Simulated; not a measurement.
The gradient vanishes at this geometry of [CH7Si2]+.

```xyz
10

Si     1.5836     0.4466    -0.1396
C      0.2094    -0.5744    -0.6468
Si    -1.3251    -0.0020     0.4858
H      2.4370     0.0632     1.0124
H      1.7991     1.7892    -0.7342
H     -0.1191    -0.3989    -1.6818
H      0.3419    -1.6439    -0.4268
H     -2.4263    -0.8790     0.0075
H     -1.5574     1.4436     0.2198
H     -0.9430    -0.2443     1.9034
```
Charge +1, spin multiplicity 1.

Q: Minimum or saddle, according to PBE/def2-TZVP, restricted?

A: First-order saddle, 84i cm⁻¹. Vibrational wavenumbers (cm⁻¹): 84i, 111, 211, 485, 500, 530, 546, 683, 801, 817, 865, 892, 892, 910, 965, 972, 1328, 2191, 2218, 2221, 2224, 2266, 3000, 3080. The lowest imaginary mode moves mainly H8, H9, H10. Stepping along it and relaxing lowers the energy by 13.4 kcal/mol: it rearranges (formed Si1–Si3, Si1–H10), and the point group is then C2v (minimum).
